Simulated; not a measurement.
Values are calculated unless marked as measured or tabulated.
All-electron atom: Am3+ in [Rn] 5f5.5 7s0.5 (fractional occupations, a model configuration).

Level of theory: Dirac Kohn-Sham, revPBE, spin-unpolarised, spherical densities, finite nucleus; open shells are shared between the two j in proportion to 2j + 1; Fermi nuclear charge, rms radius 5.9048 fm (a radial shooting solver on a logarithmic mesh with Libxc functionals).

Energy parts (eV):
part                       energy
total                  -829810.46
kinetic                1032943.43
electron-nucleus      -2154297.96
Hartree                 305357.75
exchange-correlation    -13813.68

Orbitals (lengths in bohr, moments of r in powers of bohr; r(90%) holds 90 % of the orbital's charge):
1s1/2: occ. 2; eigenvalue (eV) -125111.2; r(90%) 0.0242; small-component weight 1.37e-01
2s1/2: occ. 2; eigenvalue (eV) -23680.86; r(90%) 0.0853; small-component weight 3.26e-02
2p1/2: occ. 2; eigenvalue (eV) -22889.04; r(90%) 0.0737; small-component weight 3.28e-02
2p3/2: occ. 4; eigenvalue (eV) -18395.22; r(90%) 0.0878; small-component weight 2.73e-02
3s1/2: occ. 2; eigenvalue (eV) -6062.656; r(90%) 0.207; small-component weight 1.12e-02
3p1/2: occ. 2; eigenvalue (eV) -5695.529; r(90%) 0.199; small-component weight 1.12e-02
3p3/2: occ. 4; eigenvalue (eV) -4651.386; r(90%) 0.226; small-component weight 9.60e-03
3d3/2: occ. 4; eigenvalue (eV) -4066.094; r(90%) 0.201; small-component weight 9.50e-03
3d5/2: occ. 6; eigenvalue (eV) -3858.077; r(90%) 0.209; small-component weight 9.10e-03
4s1/2: occ. 2; eigenvalue (eV) -1596.218; r(90%) 0.435; small-component weight 4.13e-03
4p1/2: occ. 2; eigenvalue (eV) -1427.831; r(90%) 0.437; small-component weight 4.03e-03
4p3/2: occ. 4; eigenvalue (eV) -1151.197; r(90%) 0.489; small-component weight 3.41e-03
4d3/2: occ. 4; eigenvalue (eV) -882.3514; r(90%) 0.495; small-component weight 3.20e-03
4d5/2: occ. 6; eigenvalue (eV) -831.9967; r(90%) 0.510; small-component weight 3.05e-03
4f5/2: occ. 6; eigenvalue (eV) -478.1927; r(90%) 0.512; small-component weight 2.71e-03
4f7/2: occ. 8; eigenvalue (eV) -464.7064; r(90%) 0.519; small-component weight 2.65e-03
5s1/2: occ. 2; eigenvalue (eV) -382.5793; r(90%) 0.884; small-component weight 1.37e-03
5p1/2: occ. 2; eigenvalue (eV) -315.3583; r(90%) 0.923; small-component weight 1.27e-03
5p3/2: occ. 4; eigenvalue (eV) -247.2740; r(90%) 1.04; small-component weight 1.05e-03
5d3/2: occ. 4; eigenvalue (eV) -148.2563; r(90%) 1.17; small-component weight 8.54e-04
5d5/2: occ. 6; eigenvalue (eV) -138.0590; r(90%) 1.21; small-component weight 8.06e-04
5f5/2: occ. 2.35714; eigenvalue (eV) -32.9311; r(90%) 1.90; small-component weight 4.10e-04
5f7/2: occ. 3.14286; eigenvalue (eV) -31.6074; r(90%) 1.95; small-component weight 3.93e-04
6s1/2: occ. 2; eigenvalue (eV) -79.8251; r(90%) 1.93; small-component weight 3.43e-04
6p1/2: occ. 2; eigenvalue (eV) -59.6517; r(90%) 2.16; small-component weight 2.80e-04
6p3/2: occ. 4; eigenvalue (eV) -47.9322; r(90%) 2.47; small-component weight 2.15e-04
7s1/2: occ. 0.5; eigenvalue (eV) -23.6839; r(90%) 4.40; small-component weight 7.21e-05

The highest occupied level is 7s1/2 at -23.684 eV. Summed over all electrons, <r^2> = 54.21 bohr^2, which gives a Langevin (diamagnetic) susceptibility term of -42.9 x 10^-6 cm^3/mol. The density falls to 0.001 e/bohr^3 at r = 3.84 bohr.

The calculation behind this took 0.26 s on one thread (processor not recorded).
